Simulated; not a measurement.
The numbers below are computed, except where a source is named.
Species: Mt. Configuration: [Rn] 5f14 6d8 7s1 (a chosen configuration; the ground configuration is not known).

Level of theory: Dirac Kohn-Sham, LDA (Slater exchange, Perdew-Wang correlation), spin-unpolarised, spherical densities, point nucleus; open shells are shared between the two j in proportion to 2j + 1 (a radial shooting solver on a logarithmic mesh with Libxc functionals).

Energy parts (eV):
| part | energy |
|---|---|
| total | -1198553.40 |
| kinetic | 1691879.65 |
| electron-nucleus | -3304042.23 |
| Hartree | 431174.08 |
| exchange-correlation | -17564.89 |

Orbitals (lengths in bohr, moments of r in powers of bohr; <r^-3> diverges for s and p1/2):
1s1/2: occ. 2; eigenvalue (eV) -178804.1
2s1/2: occ. 2; eigenvalue (eV) -35849.41
2p1/2: occ. 2; eigenvalue (eV) -34702.18
2p3/2: occ. 4; eigenvalue (eV) -25375.01; <r^-3> 66620
3s1/2: occ. 2; eigenvalue (eV) -9517.266
3p1/2: occ. 2; eigenvalue (eV) -9007.166
3p3/2: occ. 4; eigenvalue (eV) -6765.083; <r^-3> 17860
3d3/2: occ. 4; eigenvalue (eV) -6035.285; <r^-3> 3231
3d5/2: occ. 6; eigenvalue (eV) -5640.810; <r^-3> 2203
4s1/2: occ. 2; eigenvalue (eV) -2667.662
4p1/2: occ. 2; eigenvalue (eV) -2429.555
4p3/2: occ. 4; eigenvalue (eV) -1797.749; <r^-3> 5159
4d3/2: occ. 4; eigenvalue (eV) -1446.231; <r^-3> 909.0
4d5/2: occ. 6; eigenvalue (eV) -1341.811; <r^-3> 597.8
4f5/2: occ. 6; eigenvalue (eV) -879.2218; <r^-3> 161.1
4f7/2: occ. 8; eigenvalue (eV) -848.8568; <r^-3> 146.7
5s1/2: occ. 2; eigenvalue (eV) -667.5853
5p1/2: occ. 2; eigenvalue (eV) -564.7587
5p3/2: occ. 4; eigenvalue (eV) -387.2805; <r^-3> 1440
5d3/2: occ. 4; eigenvalue (eV) -243.1161; <r^-3> 226.1
5d5/2: occ. 6; eigenvalue (eV) -217.7782; <r^-3> 145.3
6s1/2: occ. 2; eigenvalue (eV) -111.1178
6p1/2: occ. 2; eigenvalue (eV) -76.3762
5f5/2: occ. 6; eigenvalue (eV) -50.5938; <r^-3> 27.13
5f7/2: occ. 8; eigenvalue (eV) -45.6754; <r^-3> 24.14
6p3/2: occ. 4; eigenvalue (eV) -42.7158; <r^-3> 251.6
7s1/2: occ. 1; eigenvalue (eV) -8.0288
6d3/2: occ. 3.2; eigenvalue (eV) -6.6759; <r^-3> 20.37
6d5/2: occ. 4.8; eigenvalue (eV) -4.5506; <r^-3> 11.46

The highest occupied level is 6d5/2 at -4.551 eV. The density falls to 0.001 e/bohr^3 at r = 4.54 bohr.

Time and hardware: the run behind this took 0.25 s on one thread (processor not recorded).
